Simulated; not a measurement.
One composition, many first guesses: FH5O2Si2, drawn as O[SiH2][Si@H](O)F. Multiplicity 1 throughout.

Atoms are numbered as in this geometry, which each start damages in one way:

```xyz
10

O     -2.0457     0.5246     1.0012
Si    -1.0635     0.1049    -0.3420
Si     1.0642    -0.0767     0.3153
O      2.0471    -0.4978    -1.0272
F      1.1860    -1.2692     1.5014
H     -1.7407     1.4303     1.2607
H     -1.1696     1.1457    -1.3755
H     -1.5124    -1.1817    -0.8942
H      1.5134     1.2101     0.8668
H      1.7212    -1.3903    -1.3065
```
Charge 0, spin multiplicity 1.

Calculation: PBE0/def2-TZVP, restricted.

```json
[
 {"": "A", "start": "positions of O1 and F5 exchanged", "first stationary point": "very flat minimum", "final structure": "O[SiH](O)[SiH2]F", "point group": "C1", "ΔE (kcal/mol)": "0.2"},
 {"": "B", "start": "every atom displaced at random, sigma 0.30 A", "first stationary point": "minimum", "final structure": "same bonds", "point group": "C1", "ΔE (kcal/mol)": "0.0"},
 {"": "C", "start": "positions of Si2 and F5 exchanged", "first stationary point": "minimum of the loosely bound pieces", "final structure": "complex of H4O2Si2 + FH (closest contact F···H 1.7 Å)", "point group": "C1", "ΔE (kcal/mol)": "111.2"},
 {"": "D", "start": "all coordinates scaled by 1.20", "first stationary point": "minimum", "final structure": "same bonds", "point group": "C1", "ΔE (kcal/mol)": "0.0"},
 {"": "E", "start": "bond Si2-H8 stretched by 0.5 A", "first stationary point": "minimum", "final structure": "same bonds", "point group": "C1", "ΔE (kcal/mol)": "0.0"}
]
```

ΔE is the electronic energy of the final structure above the lowest one found. Bonds are judged by distance (1.2 times the sum of covalent radii, 1.32 for bridging hydrogen, 1.5 where pieces are held stiffly; atoms across a flat four-ring of two O, N, S or halogen bridges, and doubly bridged s-block atoms, are not joined). A few starts can't show that the lowest structure is among them.
C: Distances between the pieces and their soft modes are only loosely converged.
